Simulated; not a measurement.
A set of 12 reactions (ligand exchange), with CCSD(T)/CBS values in kJ/mol:

```csv
reaction,ΔE
`OB(F)[NH][AlH2]` + `O[SiH](O)O` → `O[SiH](O)[O][AlH2]` + `NB(O)F`,-59.1
`N[SiH](O)[SiH2]F` + HI → `O[SiH](I)[SiH2]F` + NH₃,-37.7
`C=C[SiH2][S][AlH2]` + `N[SiH3]` → `[AlH2][NH][SiH3]` + `C=C[SiH2]S`,18.1
`C[SiH2][B](C)[AlH2]` + CH₃OH → `CO[B](C)[AlH2]` + `C[SiH3]`,-154.7
`C=[C]([AlH2])[SiH2]O` + `NCS` → `[AlH2][NH]CS` + `C=C[SiH2]O`,-90.7
`C[O][Al]([OH])[SH]` + H–F → `C[O][Al]([OH])[F]` + H₂S,-71.2
`C[SiH](Cl)CN` + NH₃ → `C[SiH](N)CN` + HCl,57.3
`[Cl][Ga]([Br])[Br]` + HCl → `[Cl][Ga]([Cl])[Br]` + HBr,13.1
`N[SiH](F)[SiH2]O` + CH₃SH → `CS[SiH2]O` + `N[SiH2]F`,-90.6
`CS[SiH2][SiH2]S` + HI → `CS[SiH2]I` + `[SiH3]S`,-86.9
`B[Si](O)(F)[SiH3]` + H–F → `B[Si](F)(F)[SiH3]` + H₂O,-39.1
`B[CH]([GeH3])Br` + `NC(=O)S` → `O=C(S)[NH][GeH3]` + `BCBr`,-40.0
```

Computed with an electronic-structure code on PBE0-D4/def2-TZVP structures; ΔE is electronic, products minus reactants. CCSD(T)/CBS adds triple-zeta CCSD(T) − MP2 to the extrapolated MP2 energy (def2 sets, frozen cores). This one scheme is used for every species. Functionals use def2-TZVPP. def2 core potentials past Kr. For Br, Ga, Ge, I outer-core shells are correlated without core-valence functions, which leaves a few kJ/mol of doubt a bond. Scalar relativity is left out up to krypton. Each species was taken in one conformer, which may not be the lowest. Close contacts that the SMILES don't draw, and that count in the energies: Br···B 2.32 Å in `BCBr`.

Give the mean, mean absolute and largest difference (level minus CCSD(T)/CBS, kJ/mol) for: PBE-D4, B2PLYP, PBE, r2SCAN, PBE0, HF/def2-TZVPP, MP2/def2-TZVPP, SCS-MP2/def2-TZVPP, CCSD/def2-TZVPP, HF/def2-QZVPP, MP2/def2-QZVPP, HF/CBS(def2), MP2/CBS(def2), CCSD/CBS(def2). (An estimate is asked.)

Computed: 
```tsv
level	mean	mean absolute	largest
PBE-D4	5.2	5.5	18.5
B2PLYP	-2.9	4.2	-10.3
PBE	3.7	4.0	14.0
r2SCAN	0.0	2.3	-4.7
PBE0	2.9	3.0	9.0
HF/def2-TZVPP	-6.6	8.0	-22.8
MP2/def2-TZVPP	-2.1	2.9	-8.9
SCS-MP2/def2-TZVPP	-3.3	4.1	-9.5
CCSD/def2-TZVPP	-0.9	3.4	9.6
HF/def2-QZVPP	-7.4	8.8	-24.0
MP2/def2-QZVPP	-2.3	3.4	-10.2
HF/CBS(def2)	-7.5	9.0	-24.2
MP2/CBS(def2)	-2.0	4.1	-11.8
CCSD/CBS(def2)	-0.7	1.4	-3.6
```

The largest T1 diagnostic in the set is 0.015, for `NC(=O)S` (customary mark 0.02).

CCSD(T)/CBS is a level of theory with its own doubt, and the functionals carry their triple-zeta basis error, so these figures describe this set and don't rank the functionals.

Wall times of runs on species here (2 to 15 atoms): PBE-D4/def2-TZVPP single point (44 runs), 0.2 to 7 s each on 2 to 4 threads; CCSD(T)/def2-QZVPP single point (11 runs), 0.75 to 87 s each on 2 to 4 threads, plus one NVIDIA H100 GPU for one of the runs; PBE0-D4/def2-TZVP relaxation (44 runs), 0.6 s to 2.8 min each on 2 to 4 threads, plus one NVIDIA H100 GPU for one of the runs; CCSD(T)/def2-TZVPP single point (44 runs), 0.25 s to 18 min each on 2 to 4 threads, plus one NVIDIA H100 GPU for 2 of the runs. They ran on various AMD EPYC, Arm Neoverse and Intel Xeon processors (where recorded). Some hosts and some GPUs were shared, and the program was a development build.
